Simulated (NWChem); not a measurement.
```csv
,SMILES,formula,geometry optimised at
A,[SiH2](CN)C,C2H9NSi,PBE0/def2-SVP
B,[C@@H](N)(C)[SiH3],C2H9NSi,PBE0/def2-SVP
C,C1NC[SiH2]1,C2H7NSi,B3LYP/6-31G* (spherical d)
D,C/C=N\[SiH3],C2H7NSi,B3LYP/6-31G* (spherical d)
```

### Question
Rank by dipole moment, lowest first, as NWChem gives it at PBE0/def2-TZVP. Flexible species stand in one conformer each, which need not be the lowest.

### Answer
B (0.27 D), C (1.12 D), A (1.75 D), D (2.20 D)
